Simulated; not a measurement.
Fm3+, 97 electrons, occupied as [Xe] 4f14 5d10 5f11 6s1.5 6p6 6d0.5 (fractional occupations, a model configuration).

All-electron calculation, Dirac Kohn-Sham, B86b exchange with PBE correlation, spin-unpolarised, spherical densities, finite nucleus; open shells are shared between the two j in proportion to 2j + 1; Fermi nuclear charge, rms radius 5.89 fm (estimated from 0.836 A^(1/3) + 0.57 fm). Program: a radial shooting solver on a logarithmic mesh with Libxc functionals.

Energy parts (eV):
total: -949141.35
kinetic: 1221536.73
electron-nucleus: -2502128.58
Hartree: 346739.21
exchange-correlation: -15288.72

Orbitals (lengths in bohr, moments of r in powers of bohr):
| orbital | occ. | eigenvalue (eV) | <r^2> |
|---|---|---|---|
| 1s1/2 | 2 | -142180.2 | 0.0002052 |
| 2s1/2 | 2 | -27460.62 | 0.002977 |
| 2p1/2 | 2 | -26600.51 | 0.002004 |
| 2p3/2 | 4 | -20753.50 | 0.003160 |
| 3s1/2 | 2 | -7134.546 | 0.01934 |
| 3p1/2 | 2 | -6731.446 | 0.01718 |
| 3p3/2 | 4 | -5355.076 | 0.02321 |
| 3d3/2 | 4 | -4719.503 | 0.01722 |
| 3d5/2 | 6 | -4455.044 | 0.01880 |
| 4s1/2 | 2 | -1925.487 | 0.08816 |
| 4p1/2 | 2 | -1737.085 | 0.08688 |
| 4p3/2 | 4 | -1363.481 | 0.1125 |
| 4d3/2 | 4 | -1065.700 | 0.1095 |
| 4d5/2 | 6 | -999.3644 | 0.1173 |
| 4f5/2 | 6 | -607.0152 | 0.1061 |
| 4f7/2 | 8 | -588.5911 | 0.1097 |
| 5s1/2 | 2 | -466.6336 | 0.3603 |
| 5p1/2 | 2 | -388.6198 | 0.3834 |
| 5p3/2 | 4 | -291.8767 | 0.4969 |
| 5d3/2 | 4 | -177.4650 | 0.5995 |
| 5d5/2 | 6 | -163.1128 | 0.6457 |
| 5f5/2 | 4.71429 | -37.7671 | 1.297 |
| 5f7/2 | 6.28571 | -35.6522 | 1.377 |
| 6s1/2 | 1.5 | -90.5855 | 1.710 |
| 6p1/2 | 2 | -66.8073 | 2.090 |
| 6p3/2 | 4 | -50.8543 | 2.898 |
| 6d3/2 | 0.2 | -25.0946 | 5.597 |
| 6d5/2 | 0.3 | -23.8941 | 6.108 |

The highest occupied level is 6d5/2 at -23.894 eV. Summed over all electrons, <r^2> = 49.64 bohr^2, which gives a Langevin (diamagnetic) susceptibility term of -39.3 x 10^-6 cm^3/mol.

Run time: the calculation behind this took 0.35 s of wall time on one thread (processor not recorded).
